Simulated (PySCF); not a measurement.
Results of a calculation; reference values are marked as such.
GeAs3H6

GeAs3H6 is a small molecule, neutral, doublet. The structure, one conformer, was relaxed in the gas phase by PBE0-D3(BJ)/def2-SVP. No frequency run checks that it is a minimum.

SMILES: [AsH2][Ge]([AsH2])[AsH2]

```xyz
10

Ge   -0.052    0.142   -0.292
As   -1.586   -1.696    0.238
As   -0.271    1.725    1.566
As    2.182   -0.835   -0.034
H    -1.402   -2.343   -1.132
H    -2.817   -0.918   -0.219
H    -1.572    2.314    1.029
H     0.578    2.788    0.876
H     2.100   -1.572   -1.368
H     2.877    0.369   -0.663
```
Atom numbers follow the order of the file, from 1.

EPR values by unrestricted B3LYP, def2-TZVP-core on As Ge, pcH-1 on H (-core: s and p functions uncontracted, three tight s functions added).

(1) Predict g and the largest hyperfine couplings. Where does the spin sit?

(2) How do the isotropic couplings move with BHandHLYP?

## Answers

(1) g = 1.9992, 2.0388, 2.0394. The spin sits on Ge1 (58 %, bonded to 3 As) by Mulliken populations.
```csv
atom,isotope,isotropic (MHz),"dipolar, principal values (MHz)"
Ge1,73Ge,-181.4,"-49.1, 24.5, 24.6"
As3,75As,-20.1,"-53.7, -47.5, 101.2"
As4,75As,-19.1,"-52.4, -46.3, 98.8"
As2,75As,-19.4,"-52.5, -46.4, 98.9"
H10,1H,14.6,"-2.8, -0.3, 3.1"
H6,1H,13.8,"-2.8, -0.3, 3.1"
```

(2) Ge1 -181.4 to -199.1 MHz, As3 -20.1 to -37.5 MHz, As4 -19.1 to -36.4 MHz, As2 -19.4 to -36.7 MHz.

Hyperfine couplings lack scalar relativity, which matters from Cu on.

The 2 runs behind this took 34 min in all, one thread each of Arm Neoverse V1 on a shared host, launched as `OMP_NUM_THREADS=1 python cluster_run.py task.json out`.
